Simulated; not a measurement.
C2H6Cl2HfO2, singlet: a nudged elastic band.

The input file, in.yaml:

```yaml
crystal:
  periodic: [false, false, false]
  atoms:
    - {symbol: Hf, position_ang: [-0.928929, 0.460733, 1.674549]}
    - {symbol: O, position_ang: [-0.227819, -0.306967, 0.101213]}
    - {symbol: C, position_ang: [0.337748, -0.831779, -1.066757]}
    - {symbol: C, position_ang: [0.777976, 0.269909, -2.002153]}
    - {symbol: H, position_ang: [-0.071001, 0.891916, -2.292529]}
    - {symbol: Cl, position_ang: [-3.251573, 0.036183, 1.732927]}
    - {symbol: Cl, position_ang: [-0.496930, 2.781533, 1.610746]}
    - {symbol: O, position_ang: [-0.099573, -0.297857, 3.210857]}
    - {symbol: H, position_ang: [1.188493, -1.464395, -0.789585]}
    - {symbol: H, position_ang: [-0.406219, -1.473602, -1.551234]}
    - {symbol: H, position_ang: [1.217123, -0.157915, -2.906528]}
    - {symbol: H, position_ang: [1.524343, 0.907916, -1.524604]}
    - {symbol: H, position_ang: [0.436364, -0.815574, 3.803100]}
basis:
  gaussian: {orbitals: def2-SVP}
hamiltonian: {xc: pbe0, dispersion: d4}
neb:
  images: 5
  climbing: true
  max_iterations: 30
  initial_path: idpp
  climb: true
  final_atoms:
    - {symbol: Hf, position_ang: [-0.442838, 0.773246, 0.944734]}
    - {symbol: O, position_ang: [-0.686734, -1.205116, -0.223782]}
    - {symbol: C, position_ang: [0.281826, -0.889921, -1.292655]}
    - {symbol: C, position_ang: [0.903749, 0.403004, -0.847664]}
    - {symbol: H, position_ang: [-1.528491, -1.529010, -0.557354]}
    - {symbol: Cl, position_ang: [-2.817344, 0.852448, 0.641451]}
    - {symbol: Cl, position_ang: [0.094518, 3.052366, 1.243028]}
    - {symbol: O, position_ang: [0.252302, -0.122901, 2.468844]}
    - {symbol: H, position_ang: [0.965983, -1.738078, -1.351415]}
    - {symbol: H, position_ang: [-0.270688, -0.807798, -2.230730]}
    - {symbol: H, position_ang: [0.797826, 1.205392, -1.581105]}
    - {symbol: H, position_ang: [1.959200, 0.315019, -0.585291]}
    - {symbol: H, position_ang: [0.490692, -0.308553, 3.371938]}
```

Launched with

```bash
dft run in.yaml --threads 2 --pin off --events-out ev --progress --plain --max-ram 32768MiB --backend cpu
```

Output of the program:

```
Error: YAML parse error: error: line 25 column 3: unknown field `climb`, expected one of images, spring, climbing, order_check, relax_end_points, f_tol, exx_force_gate, max_iterations, max_displacement, density_extrapolation, optimiser, initial_path, freeze_fraction, magnetization_jump, magnetization_bend, levels_near_fermi, parallel_images, constraints, final_atoms
  --> <input>:25:3
   |
23 |   max_iterations: 30
24 |   initial_path: idpp
25 |   climb: true
   |   ^ unknown field `climb`, expected one of images, spring, climbing, order_check, relax_end_points, f_tol, exx_force_gate, max_iterations, max_displacement, density_extrapolation, optimiser, initial_path, freeze_fraction, magnetization_jump, magnetization_bend, levels_near_fermi, parallel_images, constraints, final_atoms
26 |   final_atoms:
27 |     - {symbol: Hf, position_ang: [-0.442838, 0.773246, 0.944734]}
   |
```

The run took 0.05 s on 2 CPU threads of an AMD EPYC 7R13 (shared host), with 0.81 GiB of host memory at its peak.


The program refused the input. The block holds a key that the program does not know.